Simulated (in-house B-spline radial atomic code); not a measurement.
Inner levels of flerovium as electrons are removed. A shift is the extra binding of the orbital against the neutral atom ([Rn] 5f14 6d10 7s2 7p1/2(2)). The density at the nucleus is averaged over the nuclear charge. Computed with a radial B-spline atomic code at the basis-set limit: Dirac-Hartree-Fock, jj configuration that fills j = l - 1/2 first, finite nuclei.

For ions that NIST doesn't list, the configuration is carried over from the isoelectronic series.

A number in brackets counts the electrons of a j subshell.

| ion | configuration | shift of 4p1/2 (eV) | shift of 6p3/2 (eV) | shift of 3p3/2 (eV) | radius of 4p1/2 (bohr) | radius of 6p3/2 (bohr) | radius of 3p3/2 (bohr) | Σ<r²> (bohr²) | change of density at nucleus (bohr⁻³) |
| --- | --- | --- | --- | --- | --- | --- | --- | --- | --- |
| Fl | [Rn] 5f14 6d10 7s2 7p1/2(2) | 0 | 0 | 0 | 0.21728 | 1.1772 | 0.11975 | 83.114 | - |
| Fl+ | [Rn] 5f14 6d10 7s2 7p1/2(1) | 8.7836 | 8.9087 | 8.8029 | 0.21728 | 1.1765 | 0.11975 | 71.157 | -15.4 |
| Fl2+ | [Rn] 5f14 6d10 7s2 | ? | ? | ? | ? | ? | ? | ? | ? |
| Fl3+ | [Rn] 5f14 6d10 7s1 | ? | ? | ? | ? | ? | ? | ? | ? |
| Fl4+ | [Rn] 5f14 6d3/2(4) 6d5/2(5) 7s1 | 45.768 | 44.339 | 45.835 | 0.21728 | 1.1601 | 0.11975 | 51.458 | -2161.7 |
| Fl5+ | [Rn] 5f14 6d3/2(4) 6d5/2(3) 7s2 | 65.052 | 60.559 | 65.178 | 0.21728 | 1.1481 | 0.11975 | 48.925 | 2056.8 |
| Fl6+ | [Rn] 5f14 6d3/2(4) 6d5/2(2) 7s2 | 82.226 | 75.635 | 82.402 | 0.21727 | 1.1386 | 0.11975 | 45.447 | 2854.8 |
| Fl7+ | [Rn] 5f14 6d3/2(4) 6d5/2(1) 7s2 | 100.16 | 91.208 | 100.4 | 0.21727 | 1.1291 | 0.11975 | 42.272 | 3689.1 |
| Fl8+ | [Rn] 5f14 6d3/2(4) 6d5/2(1) 7s1 | ? | ? | ? | ? | ? | ? | ? | ? |
| Fl9+ | [Rn] 5f14 6d3/2(4) 6d5/2(1) | 131.11 | 120.04 | 131.44 | 0.21726 | 1.1145 | 0.11975 | 34.371 | -3914.4 |
| Fl10+ | [Rn] 5f14 6d3/2(4) | 150.89 | 136.89 | 151.33 | 0.21726 | 1.1049 | 0.11975 | 31.913 | -3458.5 |
| Fl11+ | [Rn] 5f14 6d3/2(3) | 171.85 | 155.26 | 172.54 | 0.21726 | 1.0956 | 0.11974 | 29.736 | -2843 |
| Fl12+ | [Rn] 5f14 6d3/2(2) | 193.41 | 174.02 | 194.39 | 0.21725 | 1.0864 | 0.11974 | 27.684 | -2183.3 |
| Fl13+ | [Rn] 5f14 6d3/2(1) | 215.57 | 193.16 | 216.86 | 0.21725 | 1.0773 | 0.11974 | 25.741 | -1476.1 |
| Fl14+ | [Rn] 5f14 | 238.31 | 212.66 | 239.95 | 0.21724 | 1.0684 | 0.11974 | 23.898 | -726.3 |

(1) Fill in the row of Fl2+.

(2) Fill in the row of Fl3+.

(3) Fill in the row of Fl8+.

Answers

(1) shift of 4p1/2 (eV): 18.66; shift of 6p3/2 (eV): 18.877; shift of 3p3/2 (eV): 18.712; radius of 4p1/2 (bohr): 0.21729; radius of 6p3/2 (bohr): 1.1751; radius of 3p3/2 (bohr): 0.11975; Σ<r²> (bohr²): 62.113; change of density at nucleus (bohr⁻³): -117.

(2) shift of 4p1/2 (eV): 30.438; shift of 6p3/2 (eV): 30.475; shift of 3p3/2 (eV): 30.487; radius of 4p1/2 (bohr): 0.21729; radius of 6p3/2 (bohr): 1.1692; radius of 3p3/2 (bohr): 0.11975; Σ<r²> (bohr²): 55.76; change of density at nucleus (bohr⁻³): -2612.8.

(3) shift of 4p1/2 (eV): 115.37; shift of 6p3/2 (eV): 105.43; shift of 3p3/2 (eV): 115.66; radius of 4p1/2 (bohr): 0.21727; radius of 6p3/2 (bohr): 1.1218; radius of 3p3/2 (bohr): 0.11975; Σ<r²> (bohr²): 38.19; change of density at nucleus (bohr⁻³): 68.7.

Cost: 15 timed runs behind this needed 1.2 to 2.2 s of wall time each (median 1.9 s), on one thread (processor not recorded).
